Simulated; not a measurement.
Species: neutral samarium. Configuration: [Xe] 4f6 6s2 (the NIST ground configuration). All-electron calculation, scalar-relativistic Kohn-Sham, exchange-only r2SCAN, spin-polarised, spherical densities, finite nucleus; open shells are filled with parallel spins first (spin-orbit coupling, left out, can overturn this in heavy ions); meta-GGA in the generalised Kohn-Sham scheme; Fermi nuclear charge, rms radius 5.0819 fm. Program: a radial shooting solver on a logarithmic mesh with Libxc functionals.

Unscreened Slater integrals over Kohn-Sham orbitals (eV). They are taken over the spin-up orbitals. Empty in this configuration: 5d.

\begin{tabular}{lr}
integral & value \\ \hline
F0(4f,4f) & 26.192 \\
F2(4f,4f) & 12.048 \\
F4(4f,4f) & 7.4855 \\
F6(4f,4f) & 5.3652 \\
F0(4f,6s) & 7.2020 \\
G3(4f,6s) & 0.24294 \\
F0(4f,5p) & 17.584 \\
F2(4f,5p) & 6.3458 \\
G2(4f,5p) & 3.6543 \\
G4(4f,5p) & 2.7427 \\
F0(4f,5s) & 19.703 \\
G3(4f,5s) & 4.0928 \\
F0(4f,5d) & 10.642 \\
F2(4f,5d) & 2.4556 \\
F4(4f,5d) & 1.1995 \\
G1(4f,5d) & 1.3950 \\
G3(4f,5d) & 1.0170 \\
G5(4f,5d) & 0.74887 \\
F0(6s,6s) & 5.5389 \\
F0(6s,5p) & 6.9793 \\
G1(6s,5p) & 0.42106 \\
F0(6s,5s) & 7.0602 \\
G0(6s,5s) & 0.22299 \\
F0(6s,5d) & 6.2406 \\
G2(6s,5d) & 2.1457 \\
F0(5p,5p) & 14.945 \\
F2(5p,5p) & 8.0379 \\
F0(5p,5s) & 16.010 \\
G1(5p,5s) & 10.702 \\
F0(5p,5d) & 9.9807 \\
F2(5p,5d) & 4.1851 \\
G1(5p,5d) & 4.5875 \\
G3(5p,5d) & 2.7847 \\
F0(5s,5s) & 17.401 \\
F0(5s,5d) & 10.279 \\
G2(5s,5d) & 2.7317 \\
F0(5d,5d) & 7.8682 \\
F2(5d,5d) & 3.7461 \\
F4(5d,5d) & 2.3733 \\
\end{tabular}

Derived for the open shells (J is the average intra-shell exchange parameter used in DFT+U). 4f: F4/F2 = 0.621, F6/F2 = 0.445, J = (286 F2 + 195 F4 + 250 F6)/6435 = 0.9707 eV.

The calculation behind this took 0.25 s (wall time) on one thread (processor not recorded).
